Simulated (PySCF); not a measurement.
A PySCF script (with the pyscf-properties extension) for the NMR shieldings of SMILES C[S@+]1C[C@@H](C#N)C[NH][GaH2-]1, C5H11GaN2S, on a GFN2-xTB geometry:

```python
import basis_set_exchange as bse
import numpy as np
from pyscf import gto, dft
from pyscf.prop import nmr

atoms = """
C     2.542502    0.282176   -0.629578
S     1.567188    0.266210    0.901613
C     0.450807   -1.138154    0.563087
C    -0.724049   -0.828045   -0.370658
C    -1.146197   -2.054760   -1.004831
N    -1.480574   -3.030920   -1.496086
C    -1.916768   -0.195605    0.366757
N    -1.519681    1.100449    0.888423
Ga   -0.066658    2.126581    0.412229
H     3.277659    1.075290   -0.520155
H     3.042245   -0.676281   -0.736070
H     1.907979    0.491443   -1.489876
H     0.082209   -1.450264    1.540927
H     1.079649   -1.931836    0.155202
H    -0.411175   -0.124165   -1.158446
H    -2.758851   -0.124134   -0.341043
H    -2.229806   -0.869390    1.180671
H    -2.295570    1.524731    1.384876
H     0.348318    2.338034   -1.083641
H     0.245624    3.229321    1.433563
"""
names = dict.fromkeys(["C", "S", "N", "Ga", "H"], "pcSseg-1")
basis = {el: gto.basis.parse(bse.get_basis(n, elements=[el], fmt="nwchem")) for el, n in names.items()}
mol = gto.M(atom=atoms, basis=basis, charge=0, verbose=0)
mf = dft.RKS(mol, xc="PBE0")
mf.grids.level = 2
mf.grids.alignment = dft.numint.BLKSIZE   # the property module wants whole blocks of grid points
mf.conv_tol = 1e-9
mf.kernel()

calc = nmr.RKS(mf)   # GIAO
C = mf.mo_coeff
Co = C[:, mf.mo_occ > 0]
resp = mf.gen_response(singlet=True, hermi=2)
def vind(x):   # induced exchange potential for any number of trial vectors
    d = np.einsum("pi,xij,qj->xpq", C, 2 * x.reshape(-1, C.shape[1], Co.shape[1]), Co, optimize=True)
    return np.einsum("xpq,pi,qj->xij", resp(d - d.transpose(0, 2, 1)), C, Co, optimize=True).ravel()
mo1, _ = nmr.rhf.solve_mo1(calc, with_cphf=vind)
sigma = calc.kernel(mo1)
for i, s in enumerate(sigma):   # ppm
    print("%2d %-2s %9.2f" % (i, mol.atom_pure_symbol(i), np.trace(s) / 3))
```

**Question.** What are the results?

**Answer.** 
```
 0 C     162.13
 1 S     536.93
 2 C     143.00
 3 C     160.52
 4 C      61.86
 5 N     -33.92
 6 C     128.72
 7 N     236.08
 8 Ga   1438.27
 9 H      29.62
10 H      29.63
11 H      28.90
12 H      28.74
13 H      29.10
14 H      28.45
15 H      27.47
16 H      28.11
17 H      31.58
18 H      26.76
19 H      27.30
```

These numbers come from an equivalent density-fitted implementation of the same equations, which agrees with the script to about 0.01 ppm for H and up to a few tenths of a ppm for heavy atoms, so last digits may differ.

Relativistic effects, spin–orbit coupling among them, are left out; they matter for Ga and for the light atoms bonded to it.

Size and cost of the density-fitted run: 239 basis functions, 2.3 min wall time on 1 thread of an Arm Neoverse N1, shared host; peak memory 1.2 GiB.
